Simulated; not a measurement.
The numbers below are computed, except where a source is named.
All-electron atom: Ru+ in [Kr] 4d7.

Code: a radial shooting solver on a logarithmic mesh with Libxc functionals. Model: scalar-relativistic Kohn-Sham, BLYP, spin-polarised, spherical densities, finite nucleus; open shells are filled with parallel spins first (spin-orbit coupling, left out, can overturn this in heavy ions); Fermi nuclear charge, rms radius 4.4809 fm.

Energy parts (hartree):
| part | energy |
|---|---|
| total | -4531.01104 |
| kinetic | 4685.55204 |
| electron-nucleus | -10918.02258 |
| Hartree | 1835.28240 |
| exchange-correlation | -133.82289 |

Orbitals (lengths in bohr, moments of r in powers of bohr; r(max) is where P^2 peaks; r(90%) holds 90 % of the orbital's charge):
| orbital | occ. | eigenvalue (hartree) | r(max) | <r^2> | <r^4> | r(90%) |
|---|---|---|---|---|---|---|
| 1s down | 1 | -806.5728 | 0.02172 | 0.001510 | 5.908e-06 | 0.0599 |
| 1s up | 1 | -806.5726 | 0.02172 | 0.001510 | 5.908e-06 | 0.0599 |
| 2s up | 1 | -116.1998 | 0.1229 | 0.02501 | 0.001076 | 0.225 |
| 2s down | 1 | -116.1852 | 0.1229 | 0.02501 | 0.001076 | 0.225 |
| 2p up | 3 | -104.1109 | 0.09822 | 0.01969 | 0.0007705 | 0.207 |
| 2p down | 3 | -104.0999 | 0.09821 | 0.01968 | 0.0007703 | 0.207 |
| 3s up | 1 | -20.67044 | 0.3616 | 0.1858 | 0.05323 | 0.594 |
| 3s down | 1 | -20.66282 | 0.3617 | 0.1857 | 0.05318 | 0.594 |
| 3p up | 3 | -16.69943 | 0.3548 | 0.1890 | 0.05793 | 0.608 |
| 3p down | 3 | -16.69081 | 0.3549 | 0.1889 | 0.05784 | 0.608 |
| 3d up | 5 | -10.30664 | 0.3009 | 0.1769 | 0.05976 | 0.612 |
| 3d down | 5 | -10.29332 | 0.3010 | 0.1767 | 0.05957 | 0.611 |
| 4s up | 1 | -3.10346 | 0.9150 | 1.179 | 2.108 | 1.48 |
| 4s down | 1 | -3.03603 | 0.9125 | 1.174 | 2.094 | 1.48 |
| 4p up | 3 | -2.00465 | 0.9836 | 1.463 | 3.418 | 1.68 |
| 4p down | 3 | -1.93341 | 0.9807 | 1.461 | 3.427 | 1.68 |
| 4d up | 5 | -0.48582 | 1.213 | 3.252 | 21.96 | 2.63 |
| 4d down | 2 | -0.41950 | 1.214 | 3.513 | 27.01 | 2.76 |

The highest occupied level is 4d down at -11.415 eV. Spin moment in Bohr magnetons: 3. For comparison, the ionisation energy in NIST's Atomic Spectra Database is 16.8 eV (semi-empirical). In exact Kohn-Sham theory the highest level is minus the ionisation energy, but local and semilocal functionals leave it too shallow, through self-interaction and a potential that decays too fast; potentials with the right tail come closer. The electron density at the nucleus is 1.125e+05 e/bohr^3 (large components only). The density falls to 0.001 e/bohr^3 at r = 3.84 bohr. The spin density at the nucleus is -2.117 e/bohr^3 (1s -0.033, 2s -0.728, 3s 0.364, 4s -1.720).

Cost: the calculation behind this needed 0.31 s on one thread (processor not recorded).
